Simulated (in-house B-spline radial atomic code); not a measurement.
Spin-orbit splittings of orbital energies (j = l + 1/2 less j = l - 1/2) and ratios of mean radii (lower j over upper j) along the 15-electron series, configuration [Ne] 3s2 3p3. Computed with an all-electron radial atomic-structure program (B-spline basis): Dirac-Hartree-Fock, average of the configuration, finite nuclei.

| ion | Z | splitting of 3p (eV) | radius ratio of 3p | splitting of 2p (eV) | radius ratio of 2p |
| --- | --- | --- | --- | --- | --- |
| At70+ | 85 | 709.92 | 0.91522 | 2664.56 | 0.85191 |
| Rn71+ | 86 | 752.11 | 0.91279 | 2818.65 | 0.84782 |
| Fr72+ | 87 | 796.48 | 0.91029 | 2980.48 | 0.84364 |
| Ra73+ | 88 | 843.08 | 0.90774 | 3150.33 | 0.83937 |
| Ac74+ | 89 | 892.05 | 0.90514 | 3328.64 | 0.83502 |
| Th75+ | 90 | 943.46 | 0.90247 | 3515.68 | 0.83058 |
| Pa76+ | 91 | 997.5 | 0.89974 | 3712.08 | 0.82605 |
| U77+ | 92 | 1054.18 | 0.89696 | 3917.98 | 0.82143 |
| Np78+ | 93 | 1113.77 | 0.8941 | 4134.26 | 0.8167 |
| Pu79+ | 94 | 1176.27 | 0.89119 | 4360.93 | 0.81189 |
| Am80+ | 95 | 1241.92 | 0.8882 | 4598.91 | 0.80697 |
| Cm81+ | 96 | 1310.91 | 0.88514 | 4848.76 | 0.80195 |
| Bk82+ | 97 | 1383.3 | 0.88201 | 5110.82 | 0.79682 |
| Cf83+ | 98 | 1459.29 | 0.8788 | 5385.78 | 0.79158 |
| Es84+ | 99 | 1539.09 | 0.87552 | 5674.39 | 0.78623 |
| Fm85+ | 100 | 1622.87 | 0.87216 | 5977.25 | 0.78077 |
| Md86+ | 101 | 1710.88 | 0.86871 | 6295.24 | 0.77518 |
| No87+ | 102 | 1803.3 | 0.86518 | 6629.1 | 0.76948 |
| Lr88+ | 103 | 1900.34 | 0.86157 | 6979.54 | 0.76365 |
| Rf89+ | 104 | 2002.33 | 0.85786 | 7347.75 | 0.75769 |
| Db90+ | 105 | 2109.5 | 0.85406 | 7734.57 | 0.75159 |
| Sg91+ | 106 | 2222.12 | 0.85016 | 8141.06 | 0.74536 |
| Bh92+ | 107 | 2340.51 | 0.84615 | 8568.34 | 0.73898 |
| Hs93+ | 108 | 2465.02 | 0.84204 | 9017.71 | 0.73245 |
| Mt94+ | 109 | 2595.81 | 0.83784 | 9489.89 | 0.72579 |

Q: With what power of Z does the column «splitting of 2p (eV)» change over this range?

A: A fit of the logarithm of its size against log Z from Z = 85 to 109 has slope 5.10. An unscreened hydrogenic electron would give 4 at low Z; screening and relativity both raise the apparent power.

Cost: 25 timed runs behind this took 0.18 to 0.76 s of wall time each (median 0.41 s), on one thread (processor not recorded).
